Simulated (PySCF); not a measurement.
Constitutional and geometric isomers with formula C2H8B2. Isolated molecules, 0 K electronic values unless said otherwise. One relaxed conformer stands for each flexible species; it need not be the lowest. Strings in code marks are SMILES.

Method: ωB97X-D3(BJ)/def2-TZVP // B3LYP-D3(BJ)/def2-TZVP in PySCF 2.14.0. All candidates: neutral, multiplicity 1. Delta-SCF ions had no search for a lower state. 

| Property | Value |
|---|---|
| vertical ionisation energy (Delta-SCF) | 11.04 eV |
| HOMO–LUMO gap | 11.45 eV |
| HOMO | -11.14 eV |

Q: Which member has these values?
A) `CBBC` (C–B–B–C torsion 90°)
B) `BC(B)C`
C) `BBCC`
D) `BCBC`

A: B, `BC(B)C`. The others give `BBCC`: 10.48 eV, 11.12 eV, -10.51 eV; `BCBC`: 11.20 eV, 11.78 eV, -11.27 eV; `CBBC` (C–B–B–C torsion 90°): 10.00 eV, 11.23 eV, -10.06 eV
